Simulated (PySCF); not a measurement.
Intended: C$_{2}$H$_{9}$NOSi (SMILES CO[SiH](C)N), singlet, geometry from GFN2-xTB, BHANDHLYP/6-31G (PySCF).

The PySCF input:
```python
from pyscf import gto, scf, dft

mol = gto.M(
    atom='''
Si    0.312556    0.127297   -0.463401
C     1.887554   -0.915005   -0.309275
N     0.359202    1.733085    0.187368
O    -0.766951   -0.747428    0.380255
C    -2.104879   -0.430676    0.616102
H    -0.084718    0.341137   -1.859320
H     1.775878   -1.883669   -0.783731
H     2.160315   -1.088483    0.727509
H     2.718572   -0.408465   -0.789963
H     0.975346    2.407142   -0.235882
H     0.391489    1.835758    1.190471
H    -2.696511   -0.574412   -0.291392
H    -2.478071   -1.095863    1.396355
H    -2.212937    0.606617    0.938982
''',
    basis='6-31g',
    charge=0,
    spin=0,
    verbose=4,
)

mf = dft.RKS(mol)
mf = mf.define_xc_('0.5*HF + 0.5*B88, LYP', xctype='GGA')
mf.kernel()
```

What the program printed (banner, timings and long lists left out):

```
PySCF version 2.14.0

[INPUT] verbose = 4
[INPUT] num. atoms = 14
[INPUT] num. electrons = 50
[INPUT] charge = 0
[INPUT] spin (= nelec alpha-beta = 2S) = 0
[INPUT] symmetry False subgroup None
[INPUT] Mole.unit = angstrom
[INPUT] Symbol           X                Y                Z      unit          X                Y                Z       unit  Magmom
[...]
nuclear repulsion = 252.95559339586
number of shells = 45
number of NR pGTOs = 170
number of NR cGTOs = 67
basis = 6-31g
ecp = {}

******** <class 'pyscf.dft.rks.RKS'> ********
method = RKS
initial guess = minao
damping factor = 0
level_shift factor = 0
DIIS = <class 'pyscf.scf.diis.CDIIS'>
diis_start_cycle = 1
diis_space = 8
diis_damp = 0
SCF conv_tol = 1e-09
SCF conv_tol_grad = None
SCF max_cycles = 50
direct_scf = True
direct_scf_tol = 1e-13
XC library pyscf.dft.libxc version 7.1.2
    S. Lehtola, C. Steigemann, M. J. T. Oliveira, and M. A. L. Marques,  SoftwareX 7, 1–5 (2018)
XC functionals = LDA,VWN
    P. A. M. Dirac,  Math. Proc. Cambridge Philos. Soc. 26, 376 (1930)
    F. Bloch,  Z. Phys. 57, 545 (1929)
    S. H. Vosko, L. Wilk, and M. Nusair,  Can. J. Phys. 58, 1200 (1980)
radial grids:
    Treutler-Ahlrichs [JCP 102, 346 (1995); DOI:10.1063/1.469408] (M4) radial grids

becke partition: Becke, JCP 88, 2547 (1988); DOI:10.1063/1.454033
pruning grids: <function nwchem_prune>
grids dens level: 3
symmetrized grids: False
atomic radii adjust function: <function treutler_atomic_radii_adjust>
small_rho_cutoff = 0
Set gradient conv threshold to 3.16228e-05
Initial guess from minao.
tot grids = 163672
init E= -476.955599066801
[...]
cycle= 1 E= -476.639768659132  delta_E= 0.316  |g|= 0.532  |ddm|= 3.86
[...]
cycle= 2 E= -476.550871527197  delta_E= 0.0889  |g|= 0.809  |ddm|= 1.49
[...]
cycle= 3 E= -476.688301867081  delta_E= -0.137  |g|= 0.229  |ddm|= 1.25
[...]
cycle= 4 E= -476.699234248813  delta_E= -0.0109  |g|= 0.0492  |ddm|= 0.363
[...]
cycle= 5 E= -476.699846735597  delta_E= -0.000612  |g|= 0.0166  |ddm|= 0.0654
[...]
cycle= 6 E= -476.699899035321  delta_E= -5.23e-05  |g|= 0.00625  |ddm|= 0.0252
[...]
cycle= 7 E= -476.699905970804  delta_E= -6.94e-06  |g|= 0.003  |ddm|= 0.0124
[...]
cycle= 8 E= -476.699908196259  delta_E= -2.23e-06  |g|= 0.000199  |ddm|= 0.00377
[...]
cycle= 9 E= -476.699908211879  delta_E= -1.56e-08  |g|= 4.41e-05  |ddm|= 0.000586
[...]
cycle= 10 E= -476.699908212362  delta_E= -4.83e-10  |g|= 2.12e-05  |ddm|= 7.75e-05
[...]
Extra cycle  E= -476.699908212071  delta_E= 2.91e-10  |g|= 4.06e-05  |ddm|= 7.3e-05
converged SCF energy = -476.699908212071
```

Task: Find the mistake and give the fix.

Result: The hybrid was given through define_xc_ with an HF term. The run ends without an error, but the exact-exchange term is dropped: -476.69991 Eh against -500.89256 Eh for the correct input. Mend: mf.xc = 'bhandhlyp'.
```diff
 mf = dft.RKS(mol)
-mf = mf.define_xc_('0.5*HF + 0.5*B88, LYP', xctype='GGA')
+mf.xc = 'bhandhlyp'
 mf.kernel()
```
